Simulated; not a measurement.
Ideal-gas functions of CH4BClSe, SMILES `C[Se]BCl` at 500 K and 1 bar, from a frequency run at PBE0-D4/def2-TZVP.

Molar mass 141.27 g/mol, point group Cs (symmetry number 1), electronic degeneracy 1, moments of inertia 39.335, 328.042, 364.174 u Å². Harmonic wavenumbers (cm⁻¹, unscaled): 60, 150, 157, 257, 610, 667, 747, 866, 925, 928, 1063, 1309, 1458, 1470, 2655, 3083, 3184, 3192.

Use S(trans) = R[1.5 ln M + 2.5 ln T − 1.1517]; rotational temperatures θ = 24.2544 K / I; S(rot) = R[ln(√π/σ · √(T³/θAθBθC)) + 1.5]; for each mode x = 1.438777 ν̃/T, S = R[x/(eˣ − 1) − ln(1 − e⁻ˣ)] and H = RT x/(eˣ − 1); 1 cm⁻¹ = 0.0119627 kJ/mol; R = 8.31446 J/(mol·K).

Task: By hand: the entropy, in J/(mol·K).

Result: Translation 181.3. Rotation: θ = 0.6166, 0.0739, 0.0666 K, giving 118.8. Vibration, mode by mode: 22.93, 15.36, 14.99, 11.01, 4.63, 4.06, 3.39, 2.59, 2.26, 2.25, 1.65, 0.94, 0.66, 0.64, 0.03, 0.01, 0.01, 0.01, in all 87.4. Electronic 0.0. Sum 387.5 J/(mol·K).

Task: By hand: H − E and G − E in kJ/mol, counted from the electronic energy.

Result: Zero-point energy ½ × 22781 × 0.0119627 = 136.3; thermal vibration 21.4; translation, rotation and pV give 4 RT = 16.6. H − E = 174.3 kJ/mol, and G − E = 174.3 − 500 × 387.5/1000 = -19.4 kJ/mol.

Vibration gives 23 % of the entropy, 22.9 J/(mol·K) of it from the mode under 150 cm⁻¹: soft modes count most, and the harmonic formula is weakest for them. The sum counts one conformer and one mirror image; others add a mixing term.

Wall times of runs on this molecule (8 atoms): PBE0-D4/def2-TZVP relaxation, 76 s; PBE0-D4/def2-TZVP vibrational analysis, 91 s. They ran on 4 threads of Arm Neoverse V1. The hosts were shared with other jobs. The program was a development build.
